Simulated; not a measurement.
The gradient vanishes at this geometry of [Ge(OH)4]+.

```xyz
9

O      0.4877     1.4234    -1.0075
Ge    -0.0692     0.1757     0.0353
O     -1.1632     0.3074     1.3542
O     -0.4584    -1.3336    -0.9138
O      1.3333    -0.9106     0.4646
H     -0.0600     2.2124    -1.1305
H     -1.2557     1.1596     1.8047
H     -0.8636    -2.0660    -0.4062
H      2.0490    -0.9682    -0.2008
```
Charge +1, spin multiplicity 2.

Q: Minimum or saddle, according to B3LYP (VWN5)/def2-TZVP, unrestricted?

A: Minimum. Harmonic wavenumbers (cm⁻¹): 139, 174, 202, 208, 230, 234, 267, 412, 499, 564, 663, 756 (the lowest ones). No other multiplicity that converged ends lower. At this point <S²> = 0.76.
